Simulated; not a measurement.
C3H9BSi (`BC(=C)C[SiH3]`), relaxed with RKS PBE0-D4/def2-TZVP in the Gaussian-basis code of the program from a PBE-D4/def2-SVP geometry. The force threshold is 0.005 eV/Å; the program also tests the step.

Total charge 0; spin multiplicity 1.

Start:

```xyz
14

B     0.673   -0.818   -1.631
C     0.135    0.344   -0.752
C    -0.773    1.189   -1.322
C     0.587    0.519    0.678
Si   -0.350   -0.665    1.844
H     0.260   -0.946   -2.769
H     1.509   -1.597   -1.208
H    -1.197    2.059   -0.786
H    -1.114    1.030   -2.358
H     1.668    0.287    0.787
H     0.428    1.554    1.052
H    -1.813   -0.306    1.860
H     0.196   -0.566    3.245
H    -0.210   -2.083    1.360
```

(1) How much energy does the relaxation release, and in how many steps? (An estimate is asked.)

(2) Which bonds change most? (Estimate.)

(3) Give the relaxed structure. (Best estimate.)

Answers

(1) The calculation gave: 5.93 kJ/mol, in 11 steps, 2 of them rejected.

(2) The program gave: C4–Si5 from 1.908 to 1.884 Å; C2–C3 from 1.365 to 1.344 Å; B1–H6 from 1.218 to 1.197 Å; B1–H7 from 1.219 to 1.198 Å.

(3) The calculation gave: 
```xyz
14

B     0.668   -0.815   -1.610
C     0.132    0.340   -0.740
C    -0.765    1.168   -1.302
C     0.586    0.521    0.679
Si   -0.347   -0.653    1.819
H     0.252   -0.950   -2.723
H     1.505   -1.568   -1.199
H    -1.180    2.026   -0.777
H    -1.105    1.006   -2.319
H     1.653    0.300    0.777
H     0.425    1.544    1.034
H    -1.788   -0.283    1.841
H     0.191   -0.590    3.205
H    -0.226   -2.048    1.316
```

Wall-clock times of runs on this molecule (14 atoms): PBE0-D4/def2-SVP single point, 1.1 s; PBE0-D4/def2-TZVP relaxation, 25 s; PBE0-D4/def2-TZVP vibrational analysis, 3.2 min. They ran on 4 threads of Intel Xeon 6975P-C. The hosts were shared, and the program was a development build.
